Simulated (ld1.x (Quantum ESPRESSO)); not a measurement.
Building the ultrasoft potential for Ag (LDA (PZ), scalar-relativistic).

- Element: Ag (Z = 47)
- Generator: ld1.x (Quantum ESPRESSO) 7.5
- Type: ultrasoft
- Functional: LDA (PZ)
- Relativity: scalar-relativistic
- Frozen core: [Kr]
- Valence charge: 11
- Reference configuration: 4d10 5s1 5p0
- Partial waves: 5s (bound): rcut 1.65, rcutus 2.30 bohr; 5s channel at 2.15 Ry: rcut 1.65, rcutus 2.30 bohr; 5p (bound, empty): rcut 2.85, rcutus 3.35 bohr; 5p channel at 1.8 Ry: rcut 2.85, rcutus 3.35 bohr; 4d (bound): rcut 1.75, rcutus 2.05 bohr; 4d channel at 1.85 Ry: rcut 1.75, rcutus 2.05 bohr
- Local potential: all-electron potential smoothed inside 1.55 bohr (lloc = -1)
- Core correction: a·sin(br)/r model core inside 1.85 bohr
- Augmentation charge: PSQ, inside the norm-conserving radii

All-electron outer shells of the reference configuration (LDA (PZ), scalar-relativistic, ld1.x):

```csv
shell,level (eV),outermost node (bohr),outermost maximum (bohr)
4s,-95.08,0.44,0.82
4p,-58.67,0.44,0.87
4d,-7.66,0.43,1.04
5s,-4.72,1.11,2.49
5p,-0.85,1.25,3.67
```

What the tests gave:

| Item | Value |
| --- | --- |
| Ghost test | ghost state, extra bound levels that the all-electron valence spectrum of the same l lacks: s at -57.0 eV (d not tested); a true bound ghost makes a file unfit for plane-wave use (spherical-Bessel basis up to 400 Ry, 20 bohr box) |
| Largest excitation error | -162 meV (all-electron minus pseudo) for 4d7 5s0 5p0, out of 7 test configurations |
| Lowest eigenvalue of the overlap operator | -0.18 (d channel); it is negative, so in a basis up to 400 Ry S is not positive definite and the file is unfit for use |
| Density cutoff estimated by the generator | 139 Ry |

Note: ghost state, extra bound levels that the all-electron valence spectrum of the same l lacks: s at -57.0 eV (d not tested). A true bound ghost makes a file unfit for plane-wave use. Its overlap operator is not positive definite in a basis up to 400 Ry (lowest eigenvalue d -0.18), so the file is unfit for use: the generalised eigenproblem breaks down once the basis is large enough, and its test numbers describe a broken file.

Generation and tests took about 3.5 s on one core of a shared server CPU.
